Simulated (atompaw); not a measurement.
Po: PAW (atompaw) pseudisation with PBE, scalar-relativistic reference atom.

polonium, PAW, made with atompaw 4.2.0.5 (PBE, scalar-relativistic). Core [Xe] 4f14, reference 5d10 6s2 6p2 (charge +2). Waves: 6s (bound): rc 2.00 bohr; 6s channel at 0.7 Ry: rc 2.35 bohr; 6p (bound): rc 2.35 bohr; 6p channel at 2.35 Ry: rc 2.35 bohr; 5d (bound): rc 1.45 bohr; 5d channel at -2.4 Ry: rc 1.45 bohr. Local part: troulliermartins scheme with l = 3 at 1 Ry, radius 1.85 bohr. Core correction: smooth core density matched at 2.05 bohr. Augmentation charge: besselshape compensation charge, radius 2.10 bohr; PAW radius 2.35 bohr; waves and projectors: custom rrkj vanderbiltortho.

What the tests gave:

```
Cutoffs needed                                           : 70 Ry and 120 Ry (the cutoffs (Ry, on a coarse ladder) from which the occupation-weighted sum of valence levels, in a spherical-Bessel basis at the reference potential, stays within 10 and 1 mRy of its value at 400 Ry)
Ghost test                                               : ghost state, extra bound levels that the all-electron valence spectrum of the same l lacks: s at -112.7 eV; a true bound ghost makes a file unfit for plane-wave use (spherical-Bessel basis up to 400 Ry, 20 bohr box)
Lowest eigenvalue of the overlap operator                : 0.20 (s channel)
Overlap eigenvalues printed by atompaw (projector basis) : 0.0793, 0.105, 8.77, 14, 86.6, 1.43e+04
Share of each valence orbital outside the PAW sphere     : 6s 25 %, 6p 52 %, 5d 2 %
```

Generation and tests took about 11 s on one core of a shared server CPU.
